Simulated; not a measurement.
Reactions of `C[SiH2]C(=N)N`.

Program: an electronic-structure code. Geometries: PBE0-D4/def2-TZVP. ΔE: electronic, gas phase. CCSD(T)/CBS is the MP2 limit (def2-TZVPP, def2-QZVPP) plus CCSD(T) − MP2 in def2-TZVPP, frozen cores. This one scheme is used for every species, atoms too. No spin–orbit coupling; open shells (•) take unrestricted orbitals. Spin–orbit coupling would lower the free atoms: a little for C, Si. Elements past krypton have def2 core potentials. Bonds to Te are less sure, by a few kJ/mol each and by 10 to 20 or more in all where they break to atoms, as the def2 sets lack core-valence functions. One conformer a species, not always the lowest.

Q: Order these by ΔE at CCSD(T)/CBS, lowest first. (Estimate.)
A. `C[SiH2]C(=N)N` → `[CH2]` (triplet) + `N=C(N)[SiH3]`
B. `C[SiH2]C(=N)N` → 2 C• + 8 H• + 2 N• + Si•
C. `C[SiH2]C(=N)N` + NH₃ → `N=C(N)[SiH2]N` + CH₄
D. `C[SiH2]C(=N)N` + H₂Te → `N=C(N)[TeH]` + `C[SiH3]`
E. `C[SiH2]C(=N)N` → `NC(N)=C[SiH3]`
F. `C[SiH2]C(=N)N` + H₂ → `N=C(N)[SiH3]` + CH₄

A: C (-59.2 kJ/mol), F (-19.5 kJ/mol), D (+10.7 kJ/mol), E (+30.5 kJ/mol), A (+483.6 kJ/mol), B (+4743.7 kJ/mol).

Largest T1 diagnostic: 0.014, for `N=C(N)[SiH3]`.

Wall-clock times of runs on species here (2 to 13 atoms): PBE0-D4/def2-TZVPP single point (11 runs), 0.05 to 6 s each; MP2/def2-QZVPP single point (5 runs), 17 to 41 s each. They ran on 2 to 4 threads of various AMD EPYC and Arm Neoverse processors (where recorded). Some hosts were shared with other jobs. The program was a development build.
